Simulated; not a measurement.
Values are calculated unless marked as measured or tabulated.
All-electron atom: Po22+ in [Kr] 4d10 4f14 5s2.

Code: a radial shooting solver on a logarithmic mesh with Libxc functionals. Model: non-relativistic Kohn-Sham, PBE, spin-unpolarised, spherical densities, point nucleus; relativity is left out, which matters for an element this heavy.

Energy parts (eV):
part                       energy
total                  -557682.43
kinetic                 557580.34
electron-nucleus      -1292469.57
Hartree                 186925.05
exchange-correlation     -9718.26

Orbitals (lengths in bohr, moments of r in powers of bohr):
| orbital | occ. | eigenvalue (eV) | <r^4> |
|---|---|---|---|
| 1s | 2 | -83621.08 | 4.734e-07 |
| 2s | 2 | -14619.33 | 0.00007523 |
| 2p | 6 | -14113.65 | 0.00004690 |
| 3s | 2 | -3920.668 | 0.002493 |
| 3p | 6 | -3678.595 | 0.002185 |
| 3d | 10 | -3227.259 | 0.001426 |
| 4s | 2 | -1284.349 | 0.05058 |
| 4p | 6 | -1176.403 | 0.05292 |
| 4d | 10 | -976.6614 | 0.05732 |
| 4f | 14 | -703.9171 | 0.06438 |
| 5s | 2 | -590.6051 | 0.6917 |

The highest occupied level is 5s at -590.61 eV. Summed over all electrons, <r^2> = 8.211 bohr^2, which gives a Langevin (diamagnetic) susceptibility term of -6.5 x 10^-6 cm^3/mol. The electron density at the nucleus is 4.266e+05 e/bohr^3.

The run behind this took 0.13 s of wall time on one thread (processor not recorded).
